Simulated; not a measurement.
The dubnium ion Db+, configuration [Rn] 5f14 6d2 7s1 7p1 (not the ground configuration). All-electron calculation, scalar-relativistic Kohn-Sham, r2SCAN, spin-polarised, spherical densities, finite nucleus; open shells are filled with parallel spins first (spin-orbit coupling, left out, can overturn this in heavy ions); meta-GGA in the generalised Kohn-Sham scheme; Fermi nuclear charge, rms radius 5.96 fm (estimated from 0.836 A^(1/3) + 0.57 fm). Program: a radial shooting solver on a logarithmic mesh with Libxc functionals.

Unscreened Slater integrals over Kohn-Sham orbitals (hartree). They are taken over the spin-up orbitals.

integral,value
"F0(7p,7p)",0.23364
"F2(7p,7p)",0.12837
"F0(7p,6d)",0.27660
"F2(7p,6d)",0.10875
"G1(7p,6d)",0.069290
"G3(7p,6d)",0.051844
"F0(7p,7s)",0.26262
"G1(7p,7s)",0.14243
"F0(7p,5f)",0.30386
"F2(7p,5f)",0.044985
"G2(7p,5f)",0.011609
"G4(7p,5f)",0.010336
"F0(6d,6d)",0.40394
"F2(6d,6d)",0.21076
"F4(6d,6d)",0.13886
"F0(6d,7s)",0.34625
"G2(6d,7s)",0.13497
"F0(6d,5f)",0.51263
"F2(6d,5f)",0.14476
"F4(6d,5f)",0.071507
"G1(6d,5f)",0.061858
"G3(6d,5f)",0.049986
"G5(6d,5f)",0.038690
"F0(7s,7s)",0.31489
"F0(7s,5f)",0.40054
"G3(7s,5f)",0.019248
"F0(5f,5f)",1.0102
"F2(5f,5f)",0.50566
"F4(5f,5f)",0.33275
"F6(5f,5f)",0.24546

Derived for the open shells (J is the average intra-shell exchange parameter used in DFT+U). 6d: Racah B = F2/49 - 5 F4/441 = 0.002727 hartree, C = 35 F4/441 = 0.01102 hartree, C/B = 4.04, F4/F2 = 0.659, J = (F2 + F4)/14 = 0.02497 hartree. 7p: J = F2/5 = 0.02567 hartree.

Cost: the run behind this took 0.27 s of wall time on one thread (processor not recorded).
